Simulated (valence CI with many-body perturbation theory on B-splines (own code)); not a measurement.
Values are calculated unless marked as measured or tabulated.
A CI+MBPT run for No38+

Level of theory: relativistic CI+MBPT: four valence electrons over a frozen Dirac-Fock core [Kr] 4d10 4f14, radial functions for each j: 11 s, 11 p, 9 d, 7 f, 5 g, 2 h, 1 i, with the one-electron correlation potential Σ1 (screened to all orders), the two-electron term Σ2, the three-electron term Σ3, Breit, model QED; selected single and double excitations, second order for the rest (own B-spline code, finite nucleus).

Command, and the settings that its task file holds:

```sh
python run_cv.py task.json out
```

```
atom No  Z=102  mass_number=259  rms_radius_fm=5.8989
core [Kr] 4d10 4f14
valence 5s2 5p2
avg = 1
basis = L
breit = 1
cap = 40000
capref = 1200
cscale = 1
de = 0.0
dress = 0
eps = 2e-08
h = 0.27
hh = 1
l2 = 3
lcore = 6
maxit = 60
n2 = 5
natural = 1
nlev = 60
nno = [7, 7, 6, 5, 4, 2, 1]
nroot = 26
nsp = [4, 4, 3, 2, 1, 0, 0]
pt2 = 1
qed = 1
rpa = 1
s1 = 1
s2 = 1
s3 = 1
screen = 1
tol = 2e-05
```

It took 82 s on 1 thread of Arm Neoverse V2, on a shared host.

Log. The first blocks belong to the next ion, which gives the ionisation energy. Fields: 2J, parity (1 odd), roots, reference size, generating configurations, candidates as configurations/state functions, variational space P, stored matrix elements, Davidson steps; e2 is the range of second-order energies in hartree. The first line gives the box (bohr), its intervals, the orbitals and the steps of their self-consistent field. Window is the range of levels sought, series limit the energy at which the first omitted orbital would enter, core excitation an estimate of the first excitation out of the core, left out the lowest levels not solved, and shifts from estimates the range by which levels moved from their first estimate, all in cm⁻¹.

```
rmax 4.8 intervals 58 orbitals 81 references ['5s2 5p2', '5s 5p3', '5s2 5p 5d', '5p4', '5s 5p2 5d'] scf 4 t 1.1
2J=1 par=1 roots 2 ref 33 generators 3 cand 4038/5970 P 1620/2386 nnz 0 it 5
2J=1 par=1 roots 2 ref 33 generators 8 cand 4887/7594 P 2130/3181 nnz 1.8e+06 it 4
   second order: generators 17 cand 7822/12016 e2 -0.00001 -0.00000
reference levels 680, estimated 20, window 2205297 1/cm; series limit 7363666, core excitation 2756621
2J=0 par=0 roots 2 ref 33 generators 5 cand 9937/15956 P 2287/3213 nnz 1.4e+06 it 4
2J=0 par=0 roots 2 ref 33 generators 8 cand 13095/22078 P 3081/4446 nnz 2.3e+06 it 4
   second order: generators 14 cand 22978/44622 e2 -0.00003 -0.00002
2J=2 par=0 roots 2 ref 65 generators 3 cand 8978/31195 P 2603/7983 nnz 7.9e+06 it 4
2J=2 par=0 roots 2 ref 65 generators 9 cand 20314/92640 P 3726/11592 nnz 1.5e+07 it 5
   second order: generators 15 cand 26040/121933 e2 -0.00005 -0.00004
2J=4 par=0 roots 3 ref 95 generators 8 cand 19202/97617 P 2600/7994 nnz 6.9e+06 it 4
2J=4 par=0 roots 3 ref 95 generators 13 cand 20615/116797 P 5204/17835 nnz 3e+07 it 5
   second order: generators 26 cand 28121/191467 e2 -0.00010 -0.00004
2J=4 par=1 roots 3 ref 76 generators 4 cand 13347/53799 P 2289/7999 nnz 6.7e+06 it 4
2J=4 par=1 roots 3 ref 76 generators 16 cand 27933/172377 P 5169/19780 nnz 3.6e+07 it 5
   second order: generators 21 cand 26535/169545 e2 -0.00008 -0.00004
2J=2 par=1 roots 2 ref 63 generators 3 cand 8900/26165 P 2936/7999 nnz 7.2e+06 it 5
2J=2 par=1 roots 2 ref 63 generators 12 cand 21425/96180 P 4292/12397 nnz 1.6e+07 it 5
   second order: generators 20 cand 32520/164139 e2 -0.00006 -0.00005
left out: unestimated 3230411, estimated 2484692, shifts from estimates 0 to 64
operators 5.9
```

The Davidson iterations converged.

No measured spectrum was set against this ion. As an estimate, large intervals hold to a few tenths of a per cent, small ones and those within an open d or f shell to about a per cent. The list stops below the first excitations out of the core.

```
Valence energy                            : -239.8204 hartree
Ionisation energy                         : 1521.4 eV (NIST: 1500 ± 70 eV (theoretical))
Reference configurations for the orbitals : 5s2 5p2, 5s 5p3, 5s2 5p 5d, 5p4, 5s 5p2 5d
Radial orbitals                           : 81
Box radius                                : 4.832 bohr
Largest variational space                 : 19780
Lowest levels                             : (5s^2 5p1/2^2) J=0 0.00, (5s^2 5p1/2 5p3/2) J=1 138.65, (5s^2 5p1/2 5p3/2) J=2 141.73, (5s 5p1/2^2 5p3/2) J=2 227.19, (5s 5p1/2^2 5p3/2) J=1 237.47 eV
```

Levels are named by their leading jj configuration (3d3/2^4 stands for four electrons in 3d with j = 3/2), which in mixed levels can hold well under half, so a name can repeat and another be missing.
